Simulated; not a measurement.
Consider the formal exchange of groups at a C–C bond: `BC[CH2][ZnH]` + `CC` → `CC[CH2][ZnH]` + `BC`.

Gas-phase electronic energies from the program, PBE0-D4/def2-TZVP geometries. CCSD(T)/CBS is the MP2 limit (def2-TZVPP, def2-QZVPP) plus CCSD(T) − MP2 in def2-TZVPP, frozen cores. This one scheme is used for every species. Scalar relativity is left out up to krypton. One conformer a species, not always the lowest.

`BC[CH2][ZnH]`:

Cartesian coordinates in Å:
```
B 0.073 1.196 1.043
C 0.270 -0.319 0.835
C -0.365 -0.987 -0.387
Zn -0.147 0.013 -2.057
H 0.229 1.713 2.113
H -0.155 1.910 0.098
H 1.379 -0.304 0.728
H 0.120 -0.895 1.757
H 0.010 -2.008 -0.518
H -1.443 -1.094 -0.221
H 0.029 0.774 -3.392
```

`CC`:

Cartesian coordinates in Å:
```
C -0.546 -0.307 -0.429
C 0.546 0.307 0.429
H -1.011 0.439 -1.078
H -0.152 -1.099 -1.070
H -1.336 -0.745 0.185
H 1.011 -0.439 1.078
H 0.152 1.099 1.070
H 1.337 0.745 -0.185
```

`CC[CH2][ZnH]`:

Cartesian coordinates in Å:
```
C 1.086 -0.938 0.118
C 0.721 0.536 0.164
C -0.772 0.778 0.382
Zn -1.956 -0.024 -0.954
H 0.595 -1.445 -0.721
H 2.162 -1.089 0.007
H 0.771 -1.448 1.034
H 1.300 1.017 0.963
H 1.047 1.016 -0.766
H -1.068 0.384 1.363
H -0.982 1.854 0.420
H -2.904 -0.642 -2.010
```

`BC`:

Cartesian coordinates in Å:
```
B -0.701 0.522 -0.093
C 0.485 -0.457 0.088
H -1.210 0.682 -1.166
H -1.093 1.190 0.822
H 0.526 -1.276 -0.631
H 1.368 0.172 -0.123
H 0.626 -0.833 1.103
```

```tsv
species	CCSD/def2-TZVPP energy (Eh)
`BC[CH2][ZnH]`	-1883.24542
`CC`	-79.66211
`CC[CH2][ZnH]`	-1897.12329
`BC`	-65.78753
```

Q: Work out ΔE.

A: ΔE = (-1897.12329) + (-65.78753) − (-1883.24542) − (-79.66211) = -0.00329 Eh = -0.09 eV. CCSD(T)/CBS gives -0.09 eV.

Largest T1 diagnostic among the species: 0.014.

Wall times of runs on species here (7 to 12 atoms): PBE0-D4/def2-TZVPP single point (4 runs), 0.65 to 3.7 s each on 2 to 4 threads; CCSD(T)/def2-TZVPP single point (2 runs), 6 to 7 s each on 2 threads; PBE0-D4/def2-TZVP vibrational analysis (2 runs), 20 to 38 s each on 2 threads; CCSD(T)/def2-QZVPP single point (2 runs), 6.5 s to 4.8 min each on 2 threads, plus one NVIDIA H100 GPU for one of the runs. They ran on AMD EPYC 7B13 or Arm Neoverse V1 (where recorded). Some hosts and some GPUs were shared with other jobs. The program was a development build.
